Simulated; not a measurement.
Values are calculated unless marked as measured or tabulated.
Initial-state core-level shifts of the fermium ion Fm+ when its valence configuration changes from [Rn] 5f12 7s1. Code: a radial shooting solver on a logarithmic mesh with Libxc functionals. Model: Dirac Kohn-Sham, PBE, spin-unpolarised, spherical densities, finite nucleus; open shells fill j = l - 1/2 first; Fermi nuclear charge, rms radius 5.89 fm (estimated from 0.836 A^(1/3) + 0.57 fm). Shifts are changes of the shell-averaged eigenvalues in eV (positive: less bound); the change of the density at the nucleus, which sets a Mossbauer isomer shift, is in e/bohr^3, on a base of 1.218e+07.

valence                1s       3p       3d       4p  density at nucleus
5f10 6d2 7s1      -10.215  -11.489  -11.462  -11.428                +444
5f9.5 6d2.5 7s1   -12.905  -14.566  -14.531  -14.471                +567
5f12 6d1           +0.982   +1.014   +1.018   +1.016                -324
5f12 7p1           -1.185   -1.164   -1.164   -1.168                -292
5f11 7s2           -6.430   -7.052   -7.046   -7.035                +621
5f11.5 6d0.5 7s1   -2.469   -2.744   -2.738   -2.739                +102
5f11.5 7s1 7p0.5   -3.699   -3.984   -3.982   -3.982                +139
5f10.5 7s2 7p0.5  -10.489  -11.469  -11.460  -11.431                +824
5f11 6d1 7s1       -4.995   -5.576   -5.564   -5.560                +210

Time and hardware: 10 timed runs behind this took 0.21 to 0.25 s of wall time each (median 0.22 s), on one thread (processor not recorded).
